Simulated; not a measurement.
Reactions of `F[SiH2][CH2][GeH3]`.

Program: an electronic-structure code. Geometries: PBE0-D4/def2-TZVP. ΔE: electronic, gas phase. CBS: MP2 limit from def2 TZ/QZ plus the TZ coupled-cluster correction, frozen cores. This one scheme is used for every species. Functionals use def2-TZVPP. def2 core potentials past Kr. For Br, Ge, Sn outer-core shells are correlated without core-valence functions, which leaves a few kJ/mol of doubt a bond. Scalar relativity is left out up to krypton. One conformer a species, not always the lowest.

```csv
reaction,ωB97M-V (kJ/mol),CCSD/CBS(def2) (kJ/mol),PBE0-D4 (kJ/mol),HF/CBS(def2) (kJ/mol)
`F[SiH2][CH2][GeH3]` + `BO[SiH](O)F` → `O[SiH](F)O[SiH2]F` + `B[CH2][GeH3]`,-6,-10,-5,-16
`F[SiH2][CH2][GeH3]` + `[SiH3]CCBr` → `[GeH3][CH2]CBr` + `F[SiH2]C[SiH3]`,-2,-2,-2,-2
`F[SiH2][CH2][GeH3]` + HCl → `F[SiH2]Cl` + `[CH3][GeH3]`,-94,-92,-92,-107
`F[SiH2][CH2][GeH3]` + `N[BH][SnH3]` → `F[SiH2][BH][SnH3]` + `N[CH2][GeH3]`,276,268,266,261
`F[SiH2][CH2][GeH3]` + `N#C[SiH](F)Cl` → `N#C[SiH](Cl)[SiH2]F` + `F[CH2][GeH3]`,273,280,253,279
`F[SiH2][CH2][GeH3]` + `B[SiH]1CO1` → `B[SiH2][CH2][GeH3]` + `F[SiH]1CO1`,4,3,9,0
`F[SiH2][CH2][GeH3]` + `BS` → `B[S][GeH3]` + `C[SiH2]F`,-50,-47,-52,-56
`F[SiH2][CH2][GeH3]` + `N[SiH3]` → `[SiH3]N[CH2][GeH3]` + `F[SiH3]`,105,106,103,99
`F[SiH2][CH2][GeH3]` + `[AlH2][SH]` → `F[SiH2][S][AlH2]` + `[CH3][GeH3]`,-60,-59,-63,-61
`F[SiH2][CH2][GeH3]` + `CN[SiH2]F` → `C[N]([GeH3])[SiH2]F` + `C[SiH2]F`,-16,-15,-13,-19
```

Task: Give the CCSD(T)/CBS values in the same order. (Estimate.)

Result: The calculation gave: -9, -2, -91, 271, 279, 5, -47, 106, -60, -16 kJ/mol.

Largest T1 diagnostic: 0.018, for `B[SiH]1CO1`.

Wall-clock times of runs on species here (2 to 13 atoms): PBE0-D4/def2-TZVPP single point (29 runs), 0.2 to 11 s each on 2 to 4 threads, plus one NVIDIA H100 GPU for one of the runs; PBE0-D4/def2-TZVP vibrational analysis (26 runs), 1.5 s to 3.2 min each on 2 to 4 threads, plus one NVIDIA H100 GPU for one of the runs. They ran on various AMD EPYC, Arm Neoverse and Intel Xeon processors (where recorded). Some hosts and some GPUs were shared, so the times are rough. The program was a development build.
